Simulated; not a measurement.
A set of 12 reactions (ligand exchange), with CCSD(T)/CBS values in kJ/mol:

| reaction | ΔE |
| --- | --- |
| `C=[C]([AlH2])[SiH2]O` + `[SH][GeH3]` → `O[SiH2][S][GeH3]` + `C=[CH][AlH2]` | -61.5 |
| `O=[CH][InH2]` + `C=N` → `C=[N][InH2]` + `C=O` | -26.4 |
| `[SiH3][SiH2]I` + H–F → `F[SiH2][SiH3]` + HI | -26.1 |
| `O=C1C[SiH]1[SiH3]` + `[OH][SnH]([F])[F]` → `[F][SnH]([F])[O][SiH3]` + `O=C1C[SiH2]1` | -86.5 |
| `OBN([SiH3])[SiH3]` + `N#CO` → `N#COBO` + `[SiH3]N[SiH3]` | -13.2 |
| `OC1([SiH3])[SiH2]S1` + `[AlH2][SH]` → `[AlH2][S][SiH3]` + `OC1[SiH2]S1` | -60.1 |
| `C=C[SiH](F)OC` + `[OH][GeH3]` → `CO[SiH](F)[O][GeH3]` + `C=C` | -134.5 |
| `BBO` + `[SiH3]S` → `OBS[SiH3]` + BH₃ | -89.5 |
| `CC(C)BCl` + CH₃OH → `COBCl` + `CCC` | -143.0 |
| `F[Si](F)(Cl)[GeH3]` + `CNBF` → `C[N]([GeH3])BF` + `F[SiH](F)Cl` | 5.8 |
| `B[Si](O)(F)[SiH3]` + H₂S → `O[Si](F)([SiH3])S` + BH₃ | -96.0 |
| `[CH3][Ga]([SH])[CH2]F` + HBr → `[CH3][Ga]([SH])[Br]` + `CF` | -166.1 |

Isolated molecules relaxed with PBE0-D4/def2-TZVP; ΔE leaves out vibrations. CCSD(T)/CBS is the MP2 limit (def2-TZVPP, def2-QZVPP) plus CCSD(T) − MP2 in def2-TZVPP, frozen cores. This one scheme is used for every species. DFT in def2-TZVPP. B3LYP here is the variant with VWN-RPA as its local correlation; programs differ in this. Elements past krypton have def2 core potentials. For Br, Ga, Ge, I, In, Sn outer-core shells are correlated without core-valence functions, which leaves a few kJ/mol of doubt a bond. Scalar relativity is left out up to krypton. Each species was taken in one conformer, which may not be the lowest.

Q: Give the mean, mean absolute and largest difference (level minus CCSD(T)/CBS, kJ/mol) for: r2SCAN-D4, ωB97X-V, ωB97M-V, B2PLYP, PBE, PBE0, B3LYP, MP2/def2-TZVPP, SCS-MP2/def2-TZVPP, CCSD/def2-TZVPP, HF/def2-QZVPP, MP2/def2-QZVPP, HF/CBS(def2), MP2/CBS(def2). (An estimate is asked.)

A: The calculation gave: 
| level | mean | mean absolute | largest |
| --- | --- | --- | --- |
| r2SCAN-D4 | 1.1 | 4.5 | 12.1 |
| ωB97X-V | 0.4 | 3.5 | -11.4 |
| ωB97M-V | 0.0 | 2.9 | -9.7 |
| B2PLYP | -2.7 | 4.2 | -15.1 |
| PBE | 8.4 | 10.1 | 31.4 |
| PBE0 | 4.6 | 7.1 | 20.6 |
| B3LYP | -0.7 | 7.7 | -21.2 |
| MP2/def2-TZVPP | -3.7 | 4.2 | -11.1 |
| SCS-MP2/def2-TZVPP | -5.0 | 5.4 | -12.6 |
| CCSD/def2-TZVPP | -1.6 | 4.2 | -12.7 |
| HF/def2-QZVPP | -13.2 | 15.4 | -32.5 |
| MP2/def2-QZVPP | -3.6 | 4.7 | -10.6 |
| HF/CBS(def2) | -13.3 | 15.5 | -32.9 |
| MP2/CBS(def2) | -3.2 | 5.4 | -11.9 |

The largest T1 diagnostic in the set is 0.017, for `O=[CH][InH2]` (customary mark 0.02).

CCSD(T)/CBS is a level of theory with its own doubt, and the functionals carry their triple-zeta basis error, so these figures describe this set and don't rank the functionals.

Wall-clock times of runs on species here (2 to 13 atoms): PBE0-D4/def2-TZVPP single point (47 runs), 0.15 to 8.5 s each on 2 to 4 threads, plus one NVIDIA H100 GPU for 2 of the runs; wB97X-V/def2-TZVPP single point (47 runs), 0.4 to 18 s each on 2 to 4 threads, plus one NVIDIA H100 GPU for 2 of the runs; MP2/def2-QZVPP single point (32 runs), 5.5 to 47 s each on 2 to 4 threads, plus one NVIDIA H100 GPU for 2 of the runs; PBE0-D4/def2-TZVP vibrational analysis (40 runs), 1.2 s to 3.2 min each on 2 to 4 threads, plus one NVIDIA H100 GPU for one of the runs. They ran on various AMD EPYC, Arm Neoverse and Intel Xeon processors (where recorded). Some hosts and some GPUs were shared, so the times are rough. The program was a development build.
